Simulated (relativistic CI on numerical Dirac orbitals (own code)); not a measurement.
Calculated at this level of theory: Dirac-Coulomb-Breit CI, KLI orbitals optimised for each configuration, model QED (radiative potential, 1s self-energy scaled to tabulated hydrogen-like ionisation energies), unscaled Slater integrals (own radial code, finite nucleus).

CI space (outside the closed core 1s2): 2s, 2p, 3s, 3p, 3d, 4s, 4p, 4d, 4f, 5s, 5p, 5d, 5f, 5g, 6s, 6p, 6d. Levels of other configurations are missing.

At this charge energies of transitions that change n are usually good to better than 1 %, and those within a shell (Δn = 0) to a few per cent.

Outline of the computed level scheme of Cf XCVI. Lowest level of each configuration: 2s 2S_1/2 at 0.0 eV; 2p 2P°_1/2 at 314.8 eV; 3s 2S_1/2 at 22095.6 eV; 3p 2P°_1/2 at 22175.0 eV; 3d 2D_3/2 at 23898.5 eV; 4s 2S_1/2 at 29534.8 eV; 4p 2P°_1/2 at 29565.7 eV; 4d 2D_3/2 at 30283.1 eV; 4f 2F°_5/2 at 30460.2 eV.

Some strong electric-dipole decays among the lowest 15 levels: 3d 2D_3/2 → 2p 2P°_1/2 (5.6e+15 s⁻¹); 3d 2D_5/2 → 2p 2P°_3/2 (5.4e+15 s⁻¹); 3p 2P°_1/2 → 2s 2S_1/2 (2.9e+15 s⁻¹); 4d 2D_3/2 → 2p 2P°_1/2 (2.1e+15 s⁻¹); 4d 2D_5/2 → 2p 2P°_3/2 (1.8e+15 s⁻¹); 3p 2P°_3/2 → 2s 2S_1/2 (1.3e+15 s⁻¹); 4p 2P°_1/2 → 2s 2S_1/2 (1.2e+15 s⁻¹); 4f 2F°_7/2 → 3d 2D_5/2 (1.2e+15 s⁻¹).

Time and hardware: the calculation behind this took 0.73 s of wall time on one thread (processor not recorded).
